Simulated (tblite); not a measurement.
Parent: `[CH3:1][O:2][SiH2:3]/[CH:4]=[CH:5]\[SiH2:6][Cl:7]` with C1–O2–Si3–C4 -179°, O2–Si3–C4–C5 1°, C4–C5–Si6–Cl7 180°, C3H9ClOSi2.

Computed geometry: GFN2-xTB, gas phase. One conformer each, not checked by frequencies here.

```csv
coordinate of the parent,value
C1–O2,1.394 Å
O2–Si3,1.628 Å
Si3–C4,1.872 Å
C4=C5,1.331 Å
C5–Si6,1.885 Å
Si6–Cl7,2.044 Å
C1–O2–Si3,128.4°
O2–Si3–C4,100.3°
Si3–C4–C5,126.1°
C4–C5–Si6,126.0°
C5–Si6–Cl7,103.9°
```

Problem. How does the shared frame change in `[CH3:1][O:2][SiH2:3]/[CH:4]=[C:5](\[CH3:6])[SiH2:7][Cl:8]` with C1–O2–Si3–C4 178°, O2–Si3–C4–C5 65°, C4–C5–Si7–Cl8 -124°, C4H11ClOSi2? Atoms pair as C1 = C1, O2 = O2, Si3 = Si3, C4 = C4, C5 = C5, Si6 = Si7, Cl7 = Cl8 (parent first).

Solution. 
```
    parent    relative  value in the relative  change
     C1–O2       C1–O2                1.394 Å   0.000
    O2–Si3      O2–Si3                1.626 Å  -0.002
    Si3–C4      Si3–C4                1.879 Å  +0.007
     C4=C5       C4=C5                1.334 Å  +0.003
    C5–Si6      C5–Si7                1.891 Å  +0.006
   Si6–Cl7     Si7–Cl8                2.025 Å  -0.019
 C1–O2–Si3   C1–O2–Si3                 127.9°    -0.5
 O2–Si3–C4   O2–Si3–C4                 103.9°    +3.6
 Si3–C4–C5   Si3–C4–C5                 128.2°    +2.1
 C4–C5–Si6   C4–C5–Si7                 121.7°    -4.3
C5–Si6–Cl7  C5–Si7–Cl8                 108.6°    +4.7
```

Of the parent's bonds, Si6–Cl7 changes most (-0.019 Å). Bonds of the relative outside the shared frame: C5–C6 1.498 Å.

Problem. How does the shared frame change in `[CH3:1][O:2][SiH2:3]/[CH:4]=[C:5](/[SiH2:6][Cl:7])[C:8]([CH3:9])=[O:10]` with C1–O2–Si3–C4 66°, O2–Si3–C4–C5 168°, C4–C5–Si6–Cl7 115°, C4–C5–C8–C9 -177°, C5H11ClO2Si2? Atoms pair as C1 = C1, O2 = O2, Si3 = Si3, C4 = C4, C5 = C5, Si6 = Si6, Cl7 = Cl7 (parent first).

Solution. 
```
    parent    relative  value in the relative  change
     C1–O2       C1–O2                1.390 Å  -0.004
    O2–Si3      O2–Si3                1.640 Å  +0.012
    Si3–C4      Si3–C4                1.897 Å  +0.025
     C4=C5       C4=C5                1.344 Å  +0.013
    C5–Si6      C5–Si6                1.887 Å  +0.002
   Si6–Cl7     Si6–Cl7                2.023 Å  -0.021
 C1–O2–Si3   C1–O2–Si3                 130.2°    +1.8
 O2–Si3–C4   O2–Si3–C4                 107.4°    +7.1
 Si3–C4–C5   Si3–C4–C5                 121.4°    -4.7
 C4–C5–Si6   C4–C5–Si6                 122.6°    -3.4
C5–Si6–Cl7  C5–Si6–Cl7                 109.8°    +5.9
```

Of the parent's bonds, Si3–C4 changes most (+0.025 Å). Bonds of the relative outside the shared frame: C5–C8 1.468, C8–C9 1.500, C8=O10 1.220 Å.

Problem. How does the shared frame change in `[CH3:1][O:2][SiH2:3]/[CH:4]=[C:5](\[CH2:6][Cl:7])[SiH2:8][Cl:9]` with C1–O2–Si3–C4 -179°, O2–Si3–C4–C5 179°, C4–C5–C6–Cl7 100°, C4–C5–Si8–Cl9 115°, C4H10Cl2OSi2? Atoms pair as C1 = C1, O2 = O2, Si3 = Si3, C4 = C4, C5 = C5, Si6 = Si8, Cl7 = Cl9 (parent first).

Solution. 
```csv
parent,relative,value in the relative,change
C1–O2,C1–O2,1.392 Å,-0.002
O2–Si3,O2–Si3,1.621 Å,-0.007
Si3–C4,Si3–C4,1.879 Å,+0.007
C4=C5,C4=C5,1.333 Å,+0.002
C5–Si6,C5–Si8,1.896 Å,+0.011
Si6–Cl7,Si8–Cl9,2.022 Å,-0.022
C1–O2–Si3,C1–O2–Si3,128.1°,-0.3
O2–Si3–C4,O2–Si3–C4,99.4°,-0.9
Si3–C4–C5,Si3–C4–C5,126.8°,+0.7
C4–C5–Si6,C4–C5–Si8,122.7°,-3.3
C5–Si6–Cl7,C5–Si8–Cl9,107.0°,+3.1
```

Of the parent's bonds, Si6–Cl7 changes most (-0.022 Å). Bonds of the relative outside the shared frame: C5–C6 1.492, C6–Cl7 1.790 Å.

Run times: 4 timed runs behind this (GFN2-xTB geometry optimisation; inputs of 16 to 21 atoms) needed 1.9 to 3.9 s of wall time each, on one thread of various Arm Neoverse and Intel Xeon processors. The hosts were shared with other jobs, which can slow a run.
